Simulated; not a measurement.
Polarisability of neutral francium, [Rn] 7s1, at imaginary frequency. All-electron calculation, scalar-relativistic Kohn-Sham, LB94 model potential, spin-unpolarised, spherical densities, finite nucleus; Fermi nuclear charge, rms radius 5.6951 fm. Program: a radial shooting solver on a logarithmic mesh with Libxc functionals. Response by self-consistent Sternheimer equations with the Hartree and adiabatic LDA kernel, the relativistic mass of each level held fixed and spin-orbit coupling left out.

w (hartree),alpha1(iw) (bohr^3),alpha2(iw) (bohr^5)
0.00266,159.0,4637
0.0143,155.5,4503
0.0360,139.0,3896
0.0697,105.2,2792
0.118,68.85,1735
0.186,43.59,1019
0.280,28.77,591.3
0.413,19.71,343.6
0.605,13.38,198.6
0.892,8.583,111.2
1.35,5.092,57.96
2.12,2.767,26.96
3.59,1.320,10.58
6.94,0.4847,3.155
17.5,0.1107,0.5402

Static values: alpha1 = 159.1 bohr^3 (23.57 angstrom^3; uncoupled 213.3), alpha2 = 4642 bohr^5, alpha3 = 111600 bohr^7. C6 = 2118, C8 = 276100, triple-dipole C9 = 229100 atomic units. One-pole (London) frequency 4 C6 / (3 alpha1^2) = 0.112 hartree, against 0.183 for minus the highest occupied eigenvalue. Recommended static value: 317.8 bohr^3 (Schwerdtfeger and Nagle, 2023 table).

Beside tabulated values, note that spin-unpolarised runs miss the spin-polarisation part of the exchange energy of open shells.

Run time: the run behind this needed 0.87 s (wall time) on one thread (processor not recorded).
